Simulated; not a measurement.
Relaxation path of H7NSi3 (intended: SMILES N1[SiH2][SiH2][SiH2]1) (unrefined distance-geometry conformer 3). Method: PBE/def2-TZVP, restricted.

SMILES: N1[SiH2][SiH2][SiH2]1
```xyz
11

N      0.0239     0.2690     1.4842
Si    -0.1825     1.3075     0.0476
Si    -0.6164    -0.5159    -1.1432
Si     0.8857    -0.9107     0.4285
H     -0.8955    -0.1002     1.7891
H     -1.3182     2.2050     0.0677
H      1.1064     1.9070    -0.3551
H     -0.1515    -0.4699    -2.5131
H     -1.9330    -1.0458    -0.8933
H      2.1962    -0.3813     0.1050
H      0.8850    -2.2647     0.9825
```
Charge 0, spin multiplicity 1.

Energy above the end point at the optimiser's evaluations (trial steps that it rejected included):

```
evaluation | kcal/mol
        1 | ############################## 30.07
        2 | ############### 14.67
        3 | ########### 10.58
        4 | ######### 8.87
        5 | ####### 7.51
        6 | ###### 6.42
        7 | ##### 5.34
        8 | ### 3.09
        9 | ## 1.62
       10 | # 1.10
       11 |  0.16
       12 |  0.05
       13 |  0.02
       14 |  0.01
       15 |  0.00
       16 |  0.00
       17 |  0.00
       18 |  0.00
```

Distances along the way (Å):

```json
[
 {"evaluation": "1", "Si3–Si4": "2.21", "Si2–Si3": "2.22", "Si3–H9": "1.44"},
 {"evaluation": "4", "Si3–Si4": "2.35", "Si2–Si3": "2.35", "Si3–H9": "1.50"},
 {"evaluation": "7", "Si3–Si4": "2.37", "Si2–Si3": "2.37", "Si3–H9": "1.50"},
 {"evaluation": "11", "Si3–Si4": "2.35", "Si2–Si3": "2.35", "Si3–H9": "1.50"},
 {"evaluation": "14", "Si3–Si4": "2.36", "Si2–Si3": "2.36", "Si3–H9": "1.50"},
 {"evaluation": "18", "Si3–Si4": "2.36", "Si2–Si3": "2.36", "Si3–H9": "1.50"}
]
```

Outcome: the intended bonds are there; minimum (C2v).
